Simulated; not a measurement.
C₁₃H₃₀Si₁₃⁻, a nanocrystal cut from zinc blende SiC (hydrogen-capped). Total charge -1; doublet. Geometry PBE-D4/def2-SVP; atoms count from 1.

Cartesian coordinates in Å:
```
Si -2.0456 -0.8979 -0.8313
Si -0.5134 -3.1612 0.7434
Si -0.4310 -3.1004 -2.3795
Si 0.6596 -0.1677 -2.2567
Si 2.1374 -2.3544 -0.7290
Si -2.1075 -0.9758 2.2934
Si -3.6461 1.2358 0.6852
Si -1.0484 2.0011 -0.7609
Si -1.1009 1.9612 2.3640
Si 0.5426 -0.2063 0.7352
Si 3.1451 0.5735 -0.6498
Si 1.5250 2.7695 0.8956
Si 1.6031 2.8161 -2.2277
C -1.4798 -2.7396 -0.8403
C -3.1040 -0.5762 0.7285
C -1.5914 -2.8017 2.2642
C -0.5047 0.1935 -0.8062
C 1.0239 -2.0597 0.7770
C 1.1208 -2.0214 -2.2978
C 2.1647 1.0094 -2.2165
C 3.6780 -1.2478 -0.6691
C -0.5746 0.1404 2.2895
C -2.1067 2.3294 0.7969
C 0.5293 3.1047 -0.6908
C 0.4289 3.0827 2.4135
C 2.0598 0.9555 0.8566
H -2.8737 -0.7040 -2.0842
H -0.1371 -4.6312 0.7131
H -1.2234 -2.8114 -3.6371
H -0.0752 -4.5739 -2.4206
H -0.0495 0.1131 -3.5848
H 2.6051 -3.8112 -0.7409
H -2.9393 -0.6991 3.5330
H -4.4520 1.5404 -0.5596
H -4.5823 1.5324 1.8529
H -1.7964 2.4098 -2.0125
H -1.9499 2.1995 3.5997
H 4.4096 1.4333 -0.5957
H 2.7277 3.6949 0.9269
H 0.8183 3.1270 -3.4845
H 2.7858 3.7647 -2.2091
H -2.3935 -3.3770 -0.8842
H -4.0013 -1.2351 0.6929
H -2.4968 -3.4479 2.2490
H -1.0255 -3.0439 3.1908
H 1.5889 -2.2666 1.7153
H 1.7403 -2.2178 -3.2030
H 2.7889 0.8237 -3.1206
H 4.3226 -1.4450 -1.5551
H 4.2874 -1.4827 0.2327
H 0.0295 -0.0868 3.2002
H -2.4082 3.4016 0.8056
H 0.2001 4.1699 -0.6881
H 0.1142 4.1494 2.4410
H 1.0068 2.8823 3.3427
H 2.6146 0.7291 1.7965
```

Single mean-field runs in def2-SVP are fitted with def2-universal-jkfit. The highest occupied level of the relaxed charge -1 doublet lies above zero (up to 1.26 eV). By energy differences it is unbound by 0.43 eV (each at its own geometry, against the charge 0 singlet, at PBE0-D4/def2-SVP) and held by the finite basis.

(1) Estimate the Mulliken populations of the heavy atoms from the PBE0/def2-SVP orbitals of the program.

(2) Where does the spin sit?

(3) And the Mayer bond orders between heavy atoms (over 0.3)?

## Answers

(1) 
```tsv
atom	charge (e)	spin (α − β)
Si1	0.52	0.14
Si2	0.49	0.06
Si3	0.46	0.06
Si4	0.52	0.18
Si5	0.50	0.09
Si6	0.50	0.04
Si7	0.48	0.04
Si8	0.52	0.14
Si9	0.50	0.04
Si10	0.42	0.25
Si11	0.51	0.09
Si12	0.49	0.06
Si13	0.46	0.06
C14	-0.62	-0.02
C15	-0.62	-0.02
C16	-0.42	-0.01
C17	-0.74	-0.09
C18	-0.53	-0.04
C19	-0.61	-0.04
C20	-0.61	-0.04
C21	-0.40	-0.03
C22	-0.54	-0.01
C23	-0.62	-0.02
C24	-0.62	-0.02
C25	-0.42	-0.01
C26	-0.53	-0.04
```
Mulliken values depend strongly on the basis.

(2) Summed by element: Si 1.27, C -0.38, H 0.10, of 1 unpaired in all. Largest on single atoms: Si10 0.25, Si4 0.18, Si1 0.14.

(3) Si1–C14 0.86 (1.93 Å); Si1–C15 0.90 (1.91 Å); Si1–C17 0.92 (1.89 Å); Si2–C14 0.93 (1.90 Å); Si2–C16 0.96 (1.90 Å); Si2–C18 0.96 (1.89 Å); Si3–C14 0.93 (1.90 Å); Si3–C19 0.95 (1.89 Å); Si4–C17 0.87 (1.89 Å); Si4–C19 0.88 (1.91 Å); Si4–C20 0.88 (1.91 Å); Si5–C18 0.92 (1.90 Å); Si5–C19 0.92 (1.90 Å); Si5–C21 0.95 (1.90 Å); Si6–C15 0.94 (1.90 Å); Si6–C16 0.96 (1.90 Å); Si6–C22 0.95 (1.90 Å); Si7–C15 0.94 (1.89 Å); Si7–C23 0.94 (1.89 Å); Si8–C17 0.92 (1.89 Å); Si8–C23 0.90 (1.91 Å); Si8–C24 0.86 (1.93 Å); Si9–C22 0.95 (1.90 Å); Si9–C23 0.94 (1.90 Å); Si9–C25 0.96 (1.90 Å); Si10–C17 0.88 (1.91 Å); Si10–C18 0.90 (1.92 Å); Si10–C22 0.84 (1.95 Å); Si10–C26 0.90 (1.91 Å); Si11–C20 0.92 (1.90 Å); Si11–C21 0.95 (1.90 Å); Si11–C26 0.92 (1.90 Å); Si12–C24 0.93 (1.90 Å); Si12–C25 0.96 (1.90 Å); Si12–C26 0.96 (1.89 Å); Si13–C20 0.95 (1.89 Å); Si13–C24 0.93 (1.90 Å).
